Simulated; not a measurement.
The numbers below are computed, except where a source is named.
Question: Fm75+, configuration [Ar] 3d7 (the NIST ground configuration). Code: a radial shooting solver on a logarithmic mesh with Libxc functionals. Model: Dirac Kohn-Sham, BLYP, spin-unpolarised, spherical densities, finite nucleus; open shells fill j = l - 1/2 first; Fermi nuclear charge, rms radius 5.89 fm (estimated from 0.836 A^(1/3) + 0.57 fm). Some entries of the table are withheld. Estimate them.

orbital,occ.,eigenvalue (hartree),r(max) (bohr),<r> (bohr)
1s1/2,2,(1),0.006921,0.01200
2s1/2,2,-1216.350,0.04246,0.04929
2p1/2,2,-1186.342,(2),0.03934
2p3/2,4,-969.6287,(3),0.05059
3s1/2,2,-453.1220,0.1186,0.1256
3p1/2,2,(4),0.1089,0.1169
3p3/2,4,(5),0.1273,0.1351
3d3/2,4,-366.6168,0.09655,0.1152
3d5/2,3,-355.6816,0.1013,0.1204

Answer: 
(1) 1s1/2 eigenvalue (hartree): -5437.625
(2) 2p1/2 r(max) (bohr): 0.02944
(3) 2p3/2 r(max) (bohr): 0.03942
(4) 3p1/2 eigenvalue (hartree): -440.2019
(5) 3p3/2 eigenvalue (hartree): -385.3054

Timing: the calculation behind this took 0.06 s of wall time on one thread (processor not recorded).
